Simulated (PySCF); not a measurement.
C2H3BF2, singlet, geometry from GFN2-xTB; PBE/6-31G* (PySCF).

Starting point, a job that works:

Here is a job for PySCF.
```python
from pyscf import gto, scf, dft

mol = gto.Mole()
mol.atom = '''
    B    -0.071047   -0.020907    0.505902
    F    -0.438169   -0.687479    1.584120
    F     0.326608    1.214238    0.749074
    C    -0.104421   -0.634744   -0.917439
    C     0.264329    0.031348   -2.009890
    H    -0.445875   -1.656961   -1.020751
    H     0.235439   -0.409622   -2.993419
    H     0.610265    1.050660   -1.950103
'''
mol.basis = '6-31g*'
mol.charge = 0
mol.spin = 0
mol.verbose = 4
mol.build()

mf = dft.RKS(mol)
mf.xc = 'pbe'
mf.kernel()
```

It converges to -302.30527 Eh.

Edit:
```diff
 mf = dft.RKS(mol)
-mf.xc = 'pbe'
+mf.xc = 'pbe,lyp'
 mf.kernel()
```

**Question.** What happens when this is run?

**Answer.** The correlation part of another functional was typed. The run ends without an error, but with the wrong result: -302.37291 Eh against -302.30527 Eh for the correct input (-42.45 kcal/mol). Signs: functional in use pbe,lyp in place of pbe.

Edit:
```diff
 mf = dft.RKS(mol)
-mf.xc = 'pbe'
+mf.xc = 'pbe,'
 mf.kernel()
```

**Question.** What does the program do after this edit?

**Answer.** A comma was put behind the name, which keeps the exchange part alone. The run ends without an error, but with the wrong result: -301.04165 Eh against -302.30527 Eh for the correct input (792.9 kcal/mol). Signs: functional in use pbe, in place of pbe.
